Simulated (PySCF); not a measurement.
Predicted microwave data (PBE0/pcSseg-1 in PySCF (dipole) on a GFN2-xTB geometry, gas phase) for one isomer of C7H9F:

| Property | Result |
| --- | --- |
| Rotational constants | A = 1991, B = 1840, C = 1130 MHz |
| Dipole components | \|μa\| = 0.84 D, \|μb\| = 0.36 D, \|μc\| = 0.11 D |
| Inertial defect | -81.34 u·Å² |
| κ | 0.65 |

**Question.** Which structure is it? (One computed conformer of each.)
A. `[CH:1]#[C:2][CH2:3]/[C:4]([CH3:5])=[CH:6]/[CH2:7][F:8]` with C2–C3–C4–C5 66°, C4–C6–C7–F8 175°
B. `F[C@]12C[C@@H]3[C@H](C1)[C@@]32C`
C. `[CH2:1]=[CH:2]/[CH:3]=[C:4](/[CH:5]=[CH2:6])[CH2:7][F:8]` with C1–C2–C3–C4 -178°, C3–C4–C5–C6 176°, C3–C4–C7–F8 -114°
D. `[CH:1]#[C:2]/[C:3](=[CH:4]/[F:5])[CH2:6][CH2:7][CH3:8]` with C2–C3–C6–C7 58°, C3–C6–C7–C8 64°

**Answer.** D. It is C#C/C(=C/F)CCC, an asymmetric top, point group C1. The candidates at the same level (rigid rotor, commonest isotopes):

```tsv
SMILES	A (MHz)	B (MHz)	C (MHz)	μa (D)	μb (D)	μc (D)	Δ (u·Å²)	point group	rotor
C[C@]12[C@@H]3C[C@@]1(F)C[C@@H]32	2826	2354	1941	1.58	0.75	0.00	-133.22	Cs	asymmetric top
C#CC/C(C)=C/CF	4495	886.2	827.8	1.18	1.55	0.15	-72.18	C1	near-prolate asymmetric top
C#C/C(=C/F)CCC	1991	1840	1130	0.84	0.36	0.11	-81.34	C1	asymmetric top
C=C/C=C(/C=C)CF	3596	1171	918.7	1.27	0.81	1.13	-22.08	C1	asymmetric top
```

`C=C/C=C(/C=C)CF` has A 81 % too high; `C#CC/C(C)=C/CF` has A 126 % too high; `C[C@]12[C@@H]3C[C@@]1(F)C[C@@H]32` has C 72 % too high. No structure here is proved a minimum.

Timing: 4 timed runs behind this (PBE0/pcSseg-1 NMR shielding; inputs of 17 atoms) took 21 to 43 s of wall time each, on one thread of various Arm Neoverse processors (where recorded). Some hosts were shared with other jobs, which can slow a run.
